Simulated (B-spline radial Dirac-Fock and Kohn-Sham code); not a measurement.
# Electron momentum distribution of Ac⁸²⁺: Compton profiles

System: Ac⁸²⁺, configuration 1s2 2s2 2p3.

Model: the impulse approximation on Dirac-Fock densities. Program: a radial B-spline solver. pz is in atomic units of momentum; subshell profiles are per electron, for a selection of subshells; open shells are spread over both j values by their weights.

```
 pz   J total  J 1s1/2   J 2s1/2   J 2p1/2   J 2p3/2
  0    0.1130  0.00779    0.0270    0.0130    0.0152
1.2    0.1127  0.00779    0.0269    0.0130    0.0152
1.7    0.1125  0.00779    0.0268    0.0130    0.0152
2.5    0.1119  0.00778    0.0265    0.0130    0.0152
3.5    0.1109  0.00777    0.0260    0.0130    0.0152
  5    0.1089  0.00774    0.0250    0.0130    0.0151
7.2    0.1047  0.00768    0.0231    0.0130    0.0151
 10   0.09765  0.00757    0.0200    0.0129    0.0148
 15   0.08234  0.00730    0.0139    0.0123    0.0138
 21   0.06319  0.00687   0.00763    0.0109    0.0117
 30   0.04021  0.00607   0.00249   0.00792   0.00759
 42   0.02269  0.00489  0.000797   0.00436   0.00348
 60   0.01140  0.00329  0.000686   0.00156  0.000945
 86  0.005106  0.00174  0.000457  0.000382  0.000162
```

J(0) = 0.1130. The 2s1/2 subshell gives the largest part, 48 %.

Mean momentum ⟨p⟩ by subshell (a.u.): 1s1/2 105, 2s1/2 38.5, 2p1/2 49.8, 2p3/2 41.2.

Values without a named source are computed, but for edge energies of neutral atoms, which are taken from tables.
